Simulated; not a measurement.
Values are calculated unless marked as measured or tabulated.
Species: Ts. Configuration: [Rn] 5f14 6d10 7s2 7p5 (a chosen configuration; the ground configuration is not known). Level of theory: scalar-relativistic Kohn-Sham, r2SCAN, spin-polarised, spherical densities, finite nucleus; open shells are filled with parallel spins first (spin-orbit coupling, left out, can overturn this in heavy ions); meta-GGA in the generalised Kohn-Sham scheme; Fermi nuclear charge, rms radius 6.13 fm (estimated from 0.836 A^(1/3) + 0.57 fm) (a radial shooting solver on a logarithmic mesh with Libxc functionals).

Local quantities along the radius. ELF = 1/(1 + alpha^2) is the electron localisation function; alpha = (tau - tau_W)/tau_unif compares the Pauli kinetic energy density with that of the uniform gas (summed over spins). tau is taken from the large components.

| r (bohr) | ELF | alpha |
|---|---|---|
| 0.0005919 | 1.000 | 0.01079 |
| 0.0008086 | 1.000 | 0.01411 |
| 0.001114 | 1.000 | 0.01937 |
| 0.001533 | 0.999 | 0.02803 |
| 0.002095 | 0.998 | 0.04293 |
| 0.002885 | 0.995 | 0.07249 |
| 0.003973 | 0.982 | 0.1365 |
| 0.005428 | 0.926 | 0.2836 |
| 0.007475 | 0.707 | 0.6433 |
| 0.01029 | 0.392 | 1.244 |
| 0.01406 | 0.358 | 1.339 |
| 0.01937 | 0.603 | 0.8120 |
| 0.02646 | 0.758 | 0.5652 |
| 0.03644 | 0.629 | 0.7675 |
| 0.05018 | 0.351 | 1.361 |
| 0.06855 | 0.543 | 0.9167 |
| 0.0944 | 0.680 | 0.6858 |
| 0.13 | 0.367 | 1.314 |
| 0.1776 | 0.561 | 0.8849 |
| 0.2446 | 0.658 | 0.7205 |
| 0.3368 | 0.293 | 1.555 |
| 0.4601 | 0.627 | 0.7713 |
| 0.6337 | 0.524 | 0.9523 |
| 0.8727 | 0.464 | 1.074 |
| 1.192 | 0.562 | 0.8826 |
| 1.642 | 0.459 | 1.085 |
| 2.261 | 0.501 | 0.9978 |
| 3.089 | 0.596 | 0.8238 |
| 4.254 | 0.441 | 1.126 |
| 5.858 | 0.092 | 3.139 |
| 8.003 | 0.003 | 17.08 |

On this mesh the ELF has minima near r = 0.012, 0.050, 0.13, 0.34, 0.74, 1.9 bohr, which separate the shells, and maxima near 0.026 (0.76), 0.094 (0.68), 0.21 (0.69), 0.54 (0.63), 1.2 (0.56), 3.1 (0.60).

Timing: the calculation behind this needed 0.39 s of wall time on one thread (processor not recorded).
